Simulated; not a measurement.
Reactions of C2H8BClSi (`CB(C)[SiH2]Cl`).

Gas-phase electronic energies from the program, PBE0-D4/def2-TZVP geometries. CBS: MP2 limit from def2 TZ/QZ plus the TZ coupled-cluster correction, frozen cores. This one scheme is used for every species. DFT in def2-TZVPP. Elements past krypton have def2 core potentials. For Ge, Se, Sn outer-core shells are correlated without core-valence functions, which leaves a few kJ/mol of doubt a bond. Scalar relativity is left out up to krypton. One conformer a species, not always the lowest. Close contacts that the SMILES don't draw, and that count in the energies: Cl···B 2.32 Å in `CB([SiH3])CCl`.

```csv
reaction,CCSD(T)/CBS(def2) (kcal/mol)
`CB(C)[SiH2]Cl` + `CC[NH][SnH3]` → `C[B](C)[SnH3]` + `CCN[SiH2]Cl`,?
`CB(C)[SiH2]Cl` + `CNB(F)F` → `CNB(F)[SiH2]Cl` + `CB(C)F`,-5.1
`CB(C)[SiH2]Cl` + `[NH2][GeH2][CH2]Cl` → `CB(C)CCl` + `[NH2][GeH2][SiH2]Cl`,?
`CB(C)[SiH2]Cl` + `N[Si](F)(F)Cl` → `F[Si](F)(Cl)N[SiH2]Cl` + `CBC`,-19.2
`CB(C)[SiH2]Cl` + `N[Si](O)(O)F` → `O[Si](O)(F)N[SiH2]Cl` + `CBC`,-20.0
`CB(C)[SiH2]Cl` + `[CH3][GeH]([OH])[SeH]` → `C[O][GeH]([CH3])[SeH]` + `CB[SiH2]Cl`,27.0
`CB(C)[SiH2]Cl` → `CBC([SiH3])Cl`,33.8
`CB(C)[SiH2]Cl` + `[SiH3]CO[SiH2]Cl` → `Cl[SiH2]O[SiH2]Cl` + `CB(C)C[SiH3]`,-64.0
`CB(C)[SiH2]Cl` + `[SH][GeH3]` → `Cl[SiH2][S][GeH3]` + `CBC`,-19.3
`CB(C)[SiH2]Cl` → `CB([SiH3])CCl`,?
```

**Question.** Fill in the missing values. (Estimate.)

**Answer.** The calculation gave: `CB(C)[SiH2]Cl` + `CC[NH][SnH3]` → `C[B](C)[SnH3]` + `CCN[SiH2]Cl`: -21.2 kcal/mol; `CB(C)[SiH2]Cl` + `[NH2][GeH2][CH2]Cl` → `CB(C)CCl` + `[NH2][GeH2][SiH2]Cl`: -10.4 kcal/mol; `CB(C)[SiH2]Cl` → `CB([SiH3])CCl`: +38.4 kcal/mol.

Largest T1 diagnostic: 0.012, for `C[B](C)[SnH3]`.

Wall-clock times of runs on species here (6 to 16 atoms): PBE0-D4/def2-TZVPP single point (25 runs), 1.1 to 15 s each on 2 to 4 threads, plus one NVIDIA H100 GPU for 4 of the runs; PBE0-D4/def2-TZVP vibrational analysis (12 runs), 33 s to 4.9 min each on 2 to 4 threads, plus one NVIDIA H100 GPU for one of the runs. They ran on various AMD EPYC, Arm Neoverse and Intel Xeon processors (where recorded). Some hosts and some GPUs were shared, and the program was a development build.
